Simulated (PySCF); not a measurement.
Precursor series Ta F-CH3. All species are isolated molecules in the gas phase.

All values below come from PySCF with PBE-D3(BJ)/def2-TZVP // PBE-D3(BJ)/def2-SVP. All candidates: neutral, multiplicity 1. 

The dipole moment comes out as 1.21 D and the HOMO is -5.91 eV. The LUMO comes out as -2.51 eV.

### Question
Identify which member has these values.
A. [Ta(CH3)5]
B. [Ta(F)(CH3)4]
C. [Ta(F)5]
D. [Ta(F)4(CH3)]

### Answer
A, [Ta(CH3)5]. The others give [Ta(F)4(CH3)]: 1.83 D, -8.30 eV, -3.39 eV; [Ta(F)5]: 0.00 D, -10.17 eV, -3.53 eV; [Ta(F)(CH3)4]: 0.44 D, -6.20 eV, -2.97 eV
